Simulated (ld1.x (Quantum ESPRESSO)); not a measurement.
**Building the TM potential for Gd (PBEsol, scalar-relativistic).**

Gd (Z = 64), norm-conserving Troullier–Martins (Kleinman–Bylander form), made with ld1.x (Quantum ESPRESSO) 7.5 (PBEsol, scalar-relativistic). Core [Kr] 4d10 4f7, reference 5s2 5p6 5d1.5 6s1.5 6p0. Waves: 5s (bound): rc 1.40 bohr; 5p (bound): rc 1.95 bohr; 5d (bound): rc 1.90 bohr. Local part: the d channel. Core correction: Bessel-smoothed model core inside 0.80 bohr.

Occupied shells without a wave of their own: 6s. They enter only through the test configuration that unscreens the potential, and ld1.x also counts them in the model core charge.

**Question.** Does this generation succeed?

**Answer.** No. ld1.x (Quantum ESPRESSO) 7.5 stopped with "run_pseudo: Errors in PS-KS equation": the pseudo-atom solver did not find the valence states with the expected number of nodes, which is the usual sign of a ghost state. Before that it printed "Warning: n=2, l=0 expected 1 nodes, found 2".

Timing: the run behind this lasted 0.93 s of wall time on one thread (processor not recorded).
